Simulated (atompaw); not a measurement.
## Cutoff test, mercury (Hg), PAW (atompaw)

```
Element                 : mercury (Hg)
Generator               : atompaw 4.2.0.5
Type                    : PAW
Functional              : PBE
Relativity              : scalar-relativistic
Frozen core             : [Xe] 4f14
Valence charge          : 12
Reference configuration : 5d10 6s2 6p0
Partial waves           : 6s (bound): rc 2.50 bohr; 6s channel at 0.15 Ry: rc 2.65 bohr; 6p (bound, empty): rc 2.65 bohr; 6p channel at 2.05 Ry: rc 2.65 bohr; 5d (bound): rc 2.65 bohr; 5d channel at 0.25 Ry: rc 1.95 bohr
Local potential         : troulliermartins scheme with l = 3 at 0.5 Ry, radius 1.95 bohr
Core correction         : smooth core density matched at 1.70 bohr
Augmentation charge     : gaussian compensation charge, radius 2.50 bohr; PAW radius 2.65 bohr; waves and projectors: custom polynom vanderbiltortho
```

The pseudo-atom Hamiltonian at the reference potential is diagonalised in spherical Bessel functions j_l(qr) that vanish at 20 bohr, with q² up to the cutoff. All-electron valence levels (Ry): 6s -0.5010, 6p -0.0769, 5d -0.7247.

**Question.** How do the lowest levels (Ry) of each channel move with the cutoff, and are there ghosts?

**Answer.**

```json
{"cutoff (Ry)": "8", "s #1": "-15.9455", "s #2": "-0.5004", "s #3": "0.0071", "p #1": "-0.0766", "p #2": "0.0548", "p #3": "0.1727", "d #1": "-0.6785", "d #2": "0.0690", "f #1": "0.1154", "Σ f·Δε (mRy)": "463.6"}
{"cutoff (Ry)": "10", "s #1": "-16.2592", "s #2": "-0.5009", "s #3": "0.0071", "p #1": "-0.0767", "p #2": "0.0547", "p #3": "0.1727", "d #1": "-0.7119", "d #2": "0.0688", "f #1": "0.1154", "Σ f·Δε (mRy)": "129.0"}
{"cutoff (Ry)": "12", "s #1": "-16.7288", "s #2": "-0.5009", "s #3": "0.0071", "p #1": "-0.0769", "p #2": "0.0547", "p #3": "0.1725", "d #1": "-0.7221", "d #2": "0.0687", "f #1": "0.1154", "Σ f·Δε (mRy)": "27.0"}
{"cutoff (Ry)": "15", "s #1": "-18.2279", "s #2": "-0.5009", "s #3": "0.0071", "p #1": "-3.1046", "p #2": "-0.0768", "p #3": "0.0547", "d #1": "-0.7240", "d #2": "0.0687", "f #1": "0.1154", "Σ f·Δε (mRy)": "7.2"}
{"cutoff (Ry)": "18", "s #1": "-22.0737", "s #2": "-0.5010", "s #3": "0.0071", "p #1": "-4.8986", "p #2": "-0.0768", "p #3": "0.0547", "d #1": "-0.7242", "d #2": "0.0686", "f #1": "0.1154", "Σ f·Δε (mRy)": "5.7"}
{"cutoff (Ry)": "21", "s #1": "-25.0364", "s #2": "-0.5010", "s #3": "0.0071", "p #1": "-5.9399", "p #2": "-0.0768", "p #3": "0.0547", "d #1": "-0.7244", "d #2": "0.0686", "f #1": "0.1154", "Σ f·Δε (mRy)": "3.4"}
{"cutoff (Ry)": "25", "s #1": "-27.5831", "s #2": "-0.5010", "s #3": "0.0071", "p #1": "-6.6690", "p #2": "-0.0768", "p #3": "0.0547", "d #1": "-0.7246", "d #2": "0.0686", "f #1": "0.1154", "Σ f·Δε (mRy)": "1.3"}
{"cutoff (Ry)": "30", "s #1": "-29.8907", "s #2": "-0.5010", "s #3": "0.0071", "p #1": "-6.9160", "p #2": "-0.0768", "p #3": "0.0547", "d #1": "-0.7247", "d #2": "0.0686", "f #1": "0.1154", "Σ f·Δε (mRy)": "0.7"}
{"cutoff (Ry)": "35", "s #1": "-30.7709", "s #2": "-0.5010", "s #3": "0.0071", "p #1": "-6.9806", "p #2": "-0.0768", "p #3": "0.0547", "d #1": "-0.7247", "d #2": "0.0686", "f #1": "0.1154", "Σ f·Δε (mRy)": "0.4"}
{"cutoff (Ry)": "40", "s #1": "-31.0118", "s #2": "-0.5010", "s #3": "0.0071", "p #1": "-6.9897", "p #2": "-0.0768", "p #3": "0.0547", "d #1": "-0.7247", "d #2": "0.0570", "f #1": "0.1154", "Σ f·Δε (mRy)": "0.1"}
{"cutoff (Ry)": "400", "s #1": "-31.1680", "s #2": "-0.5010", "s #3": "0.0071", "p #1": "-6.9948", "p #2": "-0.0768", "p #3": "0.0547", "d #1": "-0.7247", "d #2": "0.0299", "f #1": "0.1154", "Σ f·Δε (mRy)": "0.0"}
```

Result: ghost states, extra bound levels that the all-electron valence spectrum of the same l lacks: s at -424.1 eV, p at -95.2 eV (a true bound ghost makes a file unfit for plane-wave use); 10 mRy is reached at 15 Ry and 1 mRy at 30 Ry.

The atompaw run behind this took 6.8 s of wall time on one thread (processor not recorded).
